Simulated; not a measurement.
Sg, 106 electrons, occupied as [Rn] 5f14 6d4 7s2.

Method: scalar-relativistic Kohn-Sham, BLYP, spin-polarised, spherical densities, point nucleus; open shells are filled with parallel spins first (spin-orbit coupling, left out, can overturn this in heavy ions); computed with a radial shooting solver on a logarithmic mesh with Libxc functionals.

Energy parts (eV):
part                       energy
total                 -1103037.45
kinetic                1412638.63
electron-nucleus      -2898352.27
Hartree                 399461.54
exchange-correlation    -16785.35

Orbitals (lengths in bohr, moments of r in powers of bohr):
| orbital | occ. | eigenvalue (eV) | <1/r> | <r^4> | <r^2> |
|---|---|---|---|---|---|
| 1s up | 1 | -166547.0 | 165.8 | 8.656e-08 | 0.0001685 |
| 1s down | 1 | -166547.0 | 165.8 | 8.656e-08 | 0.0001685 |
| 2s up | 1 | -33014.06 | 39.04 | 0.00001096 | 0.002473 |
| 2s down | 1 | -33013.99 | 39.04 | 0.00001096 | 0.002473 |
| 2p up | 3 | -25600.15 | 29.09 | 0.00001216 | 0.002455 |
| 2p down | 3 | -25600.08 | 29.09 | 0.00001216 | 0.002455 |
| 3s up | 1 | -8698.892 | 14.05 | 0.0003880 | 0.01599 |
| 3s down | 1 | -8698.871 | 14.05 | 0.0003880 | 0.01599 |
| 3p up | 3 | -6706.598 | 11.35 | 0.0005381 | 0.01854 |
| 3p down | 3 | -6706.576 | 11.35 | 0.0005381 | 0.01854 |
| 3d up | 5 | -5378.591 | 10.31 | 0.0004271 | 0.01569 |
| 3d down | 5 | -5378.544 | 10.31 | 0.0004271 | 0.01569 |
| 4s up | 1 | -2399.192 | 6.147 | 0.007364 | 0.07190 |
| 4s down | 1 | -2399.133 | 6.147 | 0.007364 | 0.07190 |
| 4p up | 3 | -1754.338 | 5.114 | 0.01139 | 0.08875 |
| 4p down | 3 | -1754.285 | 5.114 | 0.01139 | 0.08875 |
| 4d up | 5 | -1248.324 | 4.596 | 0.01388 | 0.09572 |
| 4d down | 5 | -1248.261 | 4.596 | 0.01388 | 0.09571 |
| 4f up | 7 | -756.9492 | 4.249 | 0.01324 | 0.08822 |
| 4f down | 7 | -756.8901 | 4.249 | 0.01323 | 0.08821 |
| 5s up | 1 | -581.6807 | 2.880 | 0.1126 | 0.2845 |
| 5s down | 1 | -581.5360 | 2.880 | 0.1126 | 0.2846 |
| 5p up | 3 | -371.2877 | 2.390 | 0.2007 | 0.3767 |
| 5p down | 3 | -371.1638 | 2.389 | 0.2006 | 0.3767 |
| 5d up | 5 | -192.5294 | 2.023 | 0.3666 | 0.4967 |
| 5d down | 5 | -192.4085 | 2.023 | 0.3655 | 0.4963 |
| 5f up | 7 | -29.1738 | 1.517 | 1.503 | 0.8924 |
| 5f down | 7 | -28.8147 | 1.524 | 1.440 | 0.8785 |
| 6s up | 1 | -91.0196 | 1.247 | 2.417 | 1.301 |
| 6s down | 1 | -90.3310 | 1.253 | 2.369 | 1.290 |
| 6p up | 3 | -40.4036 | 0.9439 | 6.829 | 2.134 |
| 6p down | 3 | -39.0511 | 0.9523 | 6.658 | 2.105 |
| 6d up | 4 | -4.0665 | 0.5572 | 86.68 | 6.541 |
| 6d down | 0 | -2.4165 | 0.5350 | 140.0 | 7.738 |
| 7s up | 1 | -7.2328 | 0.4283 | 153.4 | 9.848 |
| 7s down | 1 | -5.8814 | 0.4087 | 195.0 | 10.91 |

The highest occupied level is 6d up at -4.066 eV. The density falls to 0.001 e/bohr^3 at r = 4.80 bohr. For comparison, the ionisation energy in NIST's Atomic Spectra Database is 7.8 eV (semi-empirical). In exact Kohn-Sham theory the highest level is minus the ionisation energy, but local and semilocal functionals leave it too shallow, through self-interaction and a potential that decays too fast; potentials with the right tail come closer. Spin moment in Bohr magnetons: 4. Summed over all electrons, <r^2> = 85.61 bohr^2, which gives a Langevin (diamagnetic) susceptibility term of -67.8 x 10^-6 cm^3/mol.

Timing: the run behind this took 0.56 s on one thread (processor not recorded).
